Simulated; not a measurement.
Gas-phase electronic energies from the program, PBE0-D4/def2-TZVP geometries. CBS: MP2 limit from def2 TZ/QZ plus the TZ coupled-cluster correction, frozen cores. DFT in def2-TZVPP. B3LYP here is the variant with VWN-RPA as its local correlation; programs differ in this. For Se, Ti outer-core shells are correlated without core-valence functions, which leaves a few kJ/mol of doubt a bond. Scalar relativity is left out up to krypton. One conformer a species, not always the lowest.

Consider the redistribution: `C[SiH2][S][Ti]([Cl])([Cl])[Cl]` + `CC[Se]C` → `C[Se][Ti]([Cl])([Cl])[Cl]` + `CCS[SiH2]C`.

Problem. Is it downhill or uphill in electronic energy at CCSD(T)/CBS, and by how much? (Estimate.)

Solution. Computed: Uphill: ΔE = +4.1 kcal/mol.

Problem. What do these levels give: PBE-D4, B3LYP-D4, r2SCAN, HF/def2-TZVPP, HF/CBS(def2), CCSD/CBS(def2)? (An estimate is asked.)

Solution. The program gave: PBE-D4 3.3, B3LYP-D4 3.7, r2SCAN 3.4, HF/def2-TZVPP 3.6, HF/CBS(def2) 3.6, CCSD/CBS(def2) 4.0 kcal/mol.

Largest T1 diagnostic among the species: 0.025, so the coupled-cluster value is less sure than usual.

In def2-TZVPP, CCSD(T) changes the Hartree–Fock value by +0.9 kcal/mol (the triples alone add +0.1 kcal/mol) and MP2 changes it by +1.0 kcal/mol. The D4 term adds +1.2 kcal/mol with B3LYP and +0.7 kcal/mol with PBE0; it sums over pairs of atoms, weighted by their polarisabilities, and B3LYP, whose exchange is more repulsive, gets the larger term.

Wall times of runs on species here (9 to 15 atoms): PBE-D4/def2-TZVPP single point (4 runs), 2.7 to 17 s each on 2 to 4 threads, plus one NVIDIA H100 GPU for 3 of the runs; PBE0-D4/def2-TZVP vibrational analysis (3 runs), 2.8 to 3.6 min each on 2 to 4 threads, plus one NVIDIA H100 GPU for 2 of the runs. They ran on AMD EPYC 7R13 or Arm Neoverse V1 (where recorded). Some hosts and some GPUs were shared with other jobs. The program was a development build.
